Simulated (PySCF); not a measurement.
Ga(H)2(Cl)(MeCN) (C2H5ClGaN), SMILES N#CC.[GaH2][Cl] (of its parts, which are bonded in the computed structure), neutral, multiplicity 1. Atoms are numbered in the order given.

```xyz
10

Ga     0.7234     0.9434     0.0000
H      1.4150     1.1033     1.4074
H      1.4150     1.1033    -1.4074
Cl    -1.4337     1.4489     0.0000
C     -0.4187    -3.6625     0.0000
C      0.0543    -2.2919     0.0000
N      0.4198    -1.1855     0.0000
H     -1.5270    -3.6733     0.0000
H     -0.0540    -4.1924    -0.9021
H     -0.0540    -4.1924     0.9021
```
Charge 0, spin multiplicity 1.

Coordinates come from a PBE-D3(BJ)/def2-SVP optimisation. The structure was generated by enumeration; whether it is a known compound was not checked.

These are r2SCAN/def2-TZVP in PySCF values and carry that method's errors.

ESP charges are fitted to the potential on shells at 1.4 to 2.0 van der Waals radii. Atomic charges (e):

| atom | Löwdin | IAO | ESP fit | Mulliken |
|---|---|---|---|---|
| Ga1 | -0.19 | 0.46 | 0.46 | 0.37 |
| H2 | -0.10 | -0.15 | -0.17 | -0.11 |
| H3 | -0.10 | -0.15 | -0.17 | -0.11 |
| Cl4 | 0.04 | -0.40 | -0.36 | -0.40 |
| C5 | -0.24 | -0.46 | -0.65 | -0.24 |
| C6 | -0.10 | 0.24 | 0.48 | 0.05 |
| N7 | 0.19 | -0.16 | -0.33 | -0.08 |
| H8 | 0.17 | 0.21 | 0.25 | 0.18 |
| H9 | 0.16 | 0.21 | 0.24 | 0.17 |
| H10 | 0.16 | 0.21 | 0.24 | 0.17 |
